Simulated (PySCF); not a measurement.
B3LYP has the VWN-RPA correlation part, as in Gaussian. Delta-SCF ions had no search for a lower state. 

Cartesian coordinates (Å):
```xyz
10

N     -1.4952    -0.7677     0.1859
C     -0.9121     0.3718     0.5910
Si     0.8335     0.7391     0.4914
N      1.5241    -0.2883    -0.7399
H     -0.9362    -1.4200    -0.3413
H     -2.3319    -1.1233     0.6144
H     -1.5497     1.0063     1.2046
H      0.9525     2.2064     0.2336
H      1.5133     0.0146    -1.7031
H      2.4018    -0.7389    -0.5366
```
Charge 0, spin multiplicity 1.

Q: Give the dipole moment, HOMO–LUMO gap, LUMO, vertical ionisation energy (Delta-SCF) and S1 oscillator strength at the level B3LYP-D3(BJ)/def2-TZVP // PBE0-D4/def2-TZVP (PySCF 2.14.0).

A: 
```
Item                                      Result
--------------------------------------  --------
dipole moment                             2.57 D
HOMO–LUMO gap                            3.63 eV
LUMO                                    -1.15 eV
vertical ionisation energy (Delta-SCF)   6.98 eV
S1 oscillator strength                     0.112
```
